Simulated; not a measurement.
fac-Cr(NCMe)3(CO)3 (C9H9CrN3O3). The state is a singlet with charge 0. Geometry r2SCAN-D4/def2-SVP; atoms count from 1.

| atom | x (Å) | y (Å) | z (Å) |
| --- | --- | --- | --- |
| C1 | 2.3931 | 0.9465 | -0.4523 |
| C2 | 3.5010 | 1.5400 | -1.1734 |
| C3 | -1.2313 | -1.1209 | 2.3183 |
| C4 | -0.5695 | -2.2985 | -1.1120 |
| C5 | -0.8793 | -3.2628 | -2.1483 |
| C6 | 0.4961 | 0.7664 | 2.7033 |
| C7 | -1.9405 | 1.7520 | 0.1214 |
| C8 | -2.9103 | 2.7332 | -0.3220 |
| C9 | 1.2916 | -1.5887 | 1.9867 |
| Cr10 | 0.1036 | -0.3641 | 1.3134 |
| N11 | 1.5331 | 0.4668 | 0.1698 |
| N12 | -0.3220 | -1.5629 | -0.2435 |
| N13 | -1.1786 | 0.9702 | 0.5275 |
| O14 | -2.0727 | -1.6014 | 2.9635 |
| O15 | 0.7447 | 1.4767 | 3.5916 |
| O16 | 2.0419 | -2.3646 | 2.4228 |
| H17 | 4.3599 | 0.8504 | -1.1913 |
| H18 | 3.8188 | 2.4749 | -0.6853 |
| H19 | 3.2176 | 1.7692 | -2.2124 |
| H20 | -1.8881 | -3.6783 | -1.9966 |
| H21 | -0.1565 | -4.0938 | -2.1256 |
| H22 | -0.8416 | -2.7965 | -3.1449 |
| H23 | -2.7489 | 3.6920 | 0.1958 |
| H24 | -3.9328 | 2.3887 | -0.1001 |
| H25 | -2.8293 | 2.9057 | -1.4064 |

Single mean-field runs in def2-TZVP are fitted with def2-universal-jkfit. The restricted singlet is unstable towards broken spin symmetry in Hartree–Fock (as tested in another run); at PBE0-D4/def2-TZVP this wasn't settled.

(1) Estimate the Mulliken populations from the PBE0/def2-TZVP orbitals of the program.

(2) And the Mayer bond orders between heavy atoms (over 0.3)?

Answers

(1) 
```csv
atom,charge (e),d electrons
C1,-0.13,–
C2,-0.28,–
C3,0.11,–
C4,-0.13,–
C5,-0.28,–
C6,0.11,–
C7,-0.13,–
C8,-0.28,–
C9,0.11,–
Cr10,-0.45,5.22
N11,0.15,–
N12,0.15,–
N13,0.15,–
O14,-0.20,–
O15,-0.20,–
O16,-0.20,–
H17,0.17,–
H18,0.17,–
H19,0.16,–
H20,0.17,–
H21,0.17,–
H22,0.16,–
H23,0.17,–
H24,0.17,–
H25,0.16,–
```
Mulliken values depend strongly on the basis.

(2) C3–Cr10 1.18 (1.83 Å); C6–Cr10 1.18 (1.83 Å); C9–Cr10 1.18 (1.83 Å); Cr10–N11 0.67 (2.01 Å); Cr10–N12 0.67 (2.01 Å); Cr10–N13 0.67 (2.01 Å); C1–C2 0.96 (1.45 Å); C1–N11 2.70 (1.16 Å); C3–O14 2.13 (1.16 Å); C4–C5 0.96 (1.45 Å); C4–N12 2.70 (1.16 Å); C6–O15 2.13 (1.16 Å); C7–C8 0.96 (1.45 Å); C7–N13 2.70 (1.16 Å); C9–O16 2.13 (1.16 Å).
